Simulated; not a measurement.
Reactions of BH8NSi2, SMILES `BN([SiH3])[SiH3]`.

Calculated with an electronic-structure code (gas phase, PBE0-D4/def2-TZVP geometries, no zero-point term in ΔE). CCSD(T)/CBS adds triple-zeta CCSD(T) − MP2 to the extrapolated MP2 energy (def2 sets, frozen cores). This one scheme is used for every species. Functionals use def2-TZVPP. Open shells (•) are unrestricted, without spin–orbit coupling. def2 core potentials past Kr. For Br, Ge, Sb outer-core shells are correlated without core-valence functions, which leaves a few kJ/mol of doubt a bond. Scalar relativity is left out up to krypton. Each species was taken in one conformer, which may not be the lowest. Close contacts that the SMILES don't draw, and that count in the energies: Br···B 2.28 Å in `BC(C)Br`.

```
                                                                           reaction  ωB97M-V (kcal/mol)  CCSD(T)/CBS(def2) (kcal/mol)
                          `BN([SiH3])[SiH3]` + `[CH3]`• → `BN([SiH2])[SiH3]`• + CH₄               -15.4                         -15.3
`BN([SiH3])[SiH3]` + `C[O][Sb]([CH3])[O]C` → `C[O][Sb]([SiH3])[O]C` + `BN(C)[SiH3]`                23.3                          23.6
        `BN([SiH3])[SiH3]` + `O[Si](O)(Cl)Cl` → `O[Si](Cl)(Cl)O[SiH3]` + `BN[SiH3]`               -15.6                         -15.6
                                `BN([SiH3])[SiH3]` + `BO` → `BO[SiH3]` + `BN[SiH3]`                -9.7                          -9.6
                            `BN([SiH3])[SiH3]` + `CCO` → `CC(O)[SiH3]` + `BN[SiH3]`                13.9                          14.7
                    `BN([SiH3])[SiH3]` + `BCC(C)N` → `BCC(B)C` + `NN([SiH3])[SiH3]`                53.7                          55.7
            `BN([SiH3])[SiH3]` + `C[SiH](C)CO` → `B[SiH](C)CO` + `CN([SiH3])[SiH3]`                57.2                          56.3
                  `BN([SiH3])[SiH3]` + `C[SiH2]BO` → `BC[SiH2]BO` + `[SiH3]N[SiH3]`                24.5                          24.9
     `BN([SiH3])[SiH3]` + `C[CH]([GeH3])Br` → `BC(C)Br` + `[SiH3][N]([SiH3])[GeH3]`                16.4                          16.5
 `BN([SiH3])[SiH3]` + `[NH2][Al]([OH])[F]` → `[NH2][Al]([F])[O][SiH3]` + `BN[SiH3]`               -17.5                         -17.1
```

Largest T1 diagnostic: 0.015, for `BN([SiH2])[SiH3]`•.

Wall times of runs on species here (4 to 15 atoms): PBE0-D4/def2-TZVPP single point (28 runs), 0.25 to 11 s each on 2 to 4 threads, plus one NVIDIA H100 GPU for 3 of the runs; wB97M-V/def2-TZVPP single point (28 runs), 0.9 to 21 s each on 2 to 4 threads, plus one NVIDIA H100 GPU for 3 of the runs; PBE0-D4/def2-TZVP relaxation (28 runs), 0.85 s to 2.6 min each on 2 to 4 threads, plus one NVIDIA H100 GPU for 4 of the runs; PBE0-D4/def2-TZVP vibrational analysis (20 runs), 1.7 s to 4 min each on 2 to 4 threads, plus one NVIDIA H100 GPU for one of the runs. They ran on various AMD EPYC, Arm Neoverse and Intel Xeon processors (where recorded). Some hosts and some GPUs were shared with other jobs. The program was a development build.
